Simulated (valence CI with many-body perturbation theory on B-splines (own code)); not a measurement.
A CI+MBPT run for Mc CI

Calculated by configuration interaction combined with many-body perturbation theory (CI+MBPT): five valence electrons over a frozen Dirac-Fock core [Ne], a basis of 11 s, 11 p, 10 d, 8 f, 5 g, 2 h functions for each j, with the one-electron correlation potential Σ1 (screened to all orders), the two-electron term Σ2, the three-electron term Σ3, Breit, model QED; selected single and double excitations, second order for the rest, scaled by the run's own slope (own B-spline code, finite nucleus).

Command, and the settings that its task file holds:

```sh
python run_cv.py task.json out
```

```
atom Mc  Z=115  mass_number=290  rms_radius_fm=6.1036
core [Ne]
valence 3s2 3p3
avg = 1
basis = M
breit = 1
cap = 32000
capref = 2000
cscale = 1
de = 0.0
dress = 0
eps = 2e-08
extrap = 1
h = 0.27
hh = 1
l2 = 3
lcore = 6
maxit = 60
n2 = 5
natural = 1
nlev = 150
nno = [5, 5, 5, 4, 2, 1]
nroot = 36
nsp = [6, 6, 5, 4, 3, 1]
pt2 = 1
qed = 1
rpa = 1
s1 = 1
s2 = 1
s3 = 1
screen = 1
tol = 2e-05
whole = 1
```

(1) Roughly how long does this run take on one core of Arm Neoverse V1, and how much memory?

Log. The first blocks belong to the next ion, which gives the ionisation energy. Fields: 2J, parity (1 odd), roots, reference size, generating configurations, candidates as configurations/state functions, variational space P, stored matrix elements, Davidson steps; e2 is the range of second-order energies in hartree. The first line gives the box (bohr), its intervals, the orbitals and the steps of their self-consistent field. Window is the range of levels sought, series limit the energy at which the first omitted orbital would enter, core excitation an estimate of the first excitation out of the core, left out the lowest levels not solved, and shifts from estimates the range by which levels moved from their first estimate, all in cm⁻¹.

```
rmax 1.9 intervals 55 orbitals 83 references ['3s2 3p3', '3s2 3p2 3d', '3s 3p4', '3s2 3p 3d2', '3s 3p3 3d'] scf 2 t 1.0
2J=0 par=0 roots 2 ref 27 generators 6 cand 14041/21830 P 2322/3200 nnz 1.4e+06 it 5
2J=0 par=0 roots 2 ref 27 generators 7 cand 14554/24879 P 3965/5854 nnz 3.4e+06 it 5
   second order: generators 8 cand 12911/22225 e2 -0.00004 -0.00000
reference levels 1214, estimated 547, window 67187059 1/cm; series limit 115221082, core excitation 153411592
2J=3 par=1 roots 34 ref 138 generators 21 cand 53137/507400 P 1730/7243 nnz 5.6e+06 it 7
2J=3 par=1 roots 34 ref 138 generators 27 cand 54212/515933 P 5915/31999 nnz 5.9e+07 it 8
   second order: generators 42 cand 91391/934123 e2 -0.02200 -0.00587
2J=3 par=0 roots 29 ref 152 generators 20 cand 53256/507455 P 1639/7059 nnz 5.4e+06 it 10
2J=3 par=0 roots 29 ref 152 generators 26 cand 54354/516013 P 5921/31993 nnz 5.9e+07 it 9
   second order: generators 46 cand 97849/1102366 e2 -0.02332 -0.00576
2J=5 par=0 roots 27 ref 157 generators 19 cand 53065/636728 P 1490/6961 nnz 5.7e+06 it 7
2J=5 par=0 roots 27 ref 157 generators 21 cand 54197/648298 P 5345/31984 nnz 6.3e+07 it 11
   second order: generators 40 cand 86243/1158263 e2 -0.02087 -0.00771
2J=5 par=1 roots 29 ref 139 generators 18 cand 52897/636372 P 1527/7248 nnz 6.3e+06 it 7
2J=5 par=1 roots 29 ref 139 generators 22 cand 55557/651839 P 5201/31984 nnz 6.4e+07 it 10
   second order: generators 35 cand 68673/971087 e2 -0.02180 -0.01008
2J=1 par=1 roots 21 ref 84 generators 18 cand 47288/276411 P 2214/6396 nnz 3.6e+06 it 6
2J=1 par=1 roots 21 ref 84 generators 24 cand 48985/280909 P 8369/31989 nnz 5e+07 it 7
   second order: generators 40 cand 78446/494136 e2 -0.00961 -0.00410
2J=1 par=0 roots 20 ref 96 generators 18 cand 47389/276380 P 2135/6400 nnz 3.8e+06 it 8
2J=1 par=0 roots 20 ref 96 generators 24 cand 47604/275156 P 8407/31995 nnz 5e+07 it 9
   second order: generators 38 cand 72410/428000 e2 -0.01173 -0.00389
2J=7 par=0 roots 18 ref 116 generators 14 cand 46494/625927 P 1364/6378 nnz 5.1e+06 it 8
2J=7 par=0 roots 18 ref 116 generators 16 cand 45826/622811 P 5002/31986 nnz 6.6e+07 it 11
   second order: generators 25 cand 60194/812442 e2 -0.01632 -0.00951
2J=7 par=1 roots 21 ref 108 generators 15 cand 50955/657997 P 1392/6390 nnz 5e+06 it 7
2J=7 par=1 roots 21 ref 108 generators 17 cand 53424/673639 P 5294/31975 nnz 6.5e+07 it 8
   second order: generators 33 cand 72242/1113295 e2 -0.01741 -0.00839
2J=9 par=0 roots 11 ref 74 generators 11 cand 42721/545249 P 1505/6396 nnz 4.8e+06 it 8
...
2J=11 par=1 roots 3 ref 30 generators 7 cand 34712/415762 P 5161/31998 nnz 9e+07 it 5
   second order: generators 12 cand 42588/521001 e2 -0.00358 -0.00233
2J=11 par=0 roots 3 ref 33 generators 3 cand 23576/341278 P 1229/6400 nnz 4.9e+06 it 5
2J=11 par=0 roots 3 ref 33 generators 3 cand 22936/337410 P 3591/31991 nnz 9e+07 it 6
   second order: generators 7 cand 39190/494106 e2 -0.00357 -0.00266
2J=13 par=0 roots 2 ref 13 generators 2 cand 17280/217941 P 1987/6398 nnz 4.6e+06 it 4
2J=13 par=0 roots 2 ref 13 generators 2 cand 16334/214053 P 5074/31984 nnz 8.5e+07 it 5
   second order: generators 6 cand 22300/271510 e2 -0.00242 -0.00192
left out: unestimated 73439424, estimated 70662602, shifts from estimates -5295 to 153
operators 0.9
```

The Davidson iterations converged.

The last digits are not significant, and no measured levels were compared; by estimate large intervals hold to a few tenths of a per cent, small ones and those within an open d or f shell to about a per cent. Among the levels kept, up to 4000 cm⁻¹ of a level comes from second order outside the variational space, and about a tenth of that is noise between levels of different J, which matters for small intervals. The start configuration was taken from a lighter ion of the sequence.

| Item | Value |
| --- | --- |
| Valence energy | -3776.257 hartree |
| Ionisation energy | 17139 eV |
| Reference configurations for the orbitals | 3s2 3p3, 3s2 3p2 3d, 3s 3p4, 3s2 3p 3d2, 3s 3p3 3d |
| Radial orbitals | 83 |
| Box radius | 1.866 bohr |
| Largest variational space | 31999 |
| Lowest levels | (3s^2 3p1/2^2 3p3/2) J=3/2 0.0, (3s^2 3p1/2^2 3d3/2) J=3/2 410.5, (3s^2 3p1/2^2 3d5/2) J=5/2 1048.3, (3s^2 3p1/2 3p3/2^2) J=3/2 3458.8, (3s^2 3p1/2 3p3/2^2) J=5/2 3474.7, (3s^2 3p1/2 3p3/2^2) J=1/2 3504.1, (3s 3p1/2^2 3p3/2^2) J=5/2 3802.0, (3s^2 3p1/2 3p3/2 3d3/2) J=3/2 [a] 3841.4, (3s 3p1/2^2 3p3/2^2) J=1/2 3853.9, (3s^2 3p1/2 3p3/2 3d3/2) J=5/2 [a] 3857.6, (3s^2 3p1/2 3p3/2 3d3/2) J=1/2 [a] 3867.7, (3s^2 3p1/2 3p3/2 3d3/2) J=3/2 [b] 3868.8, (3s^2 3p1/2 3p3/2 3d3/2) J=7/2 3875.7, (3s^2 3p1/2 3p3/2 3d3/2) J=5/2 [b] 3940.6 eV |

Levels are named by their leading jj configuration (3d3/2^4 stands for four electrons in 3d with j = 3/2), which in mixed levels can hold well under half, so a name can repeat and another be missing. Letters in brackets count levels of one name in rising energy.

Results:

(1) 2.8 min on 1 thread of Arm Neoverse V1, with other jobs on the host, peak memory 1.1 GiB.
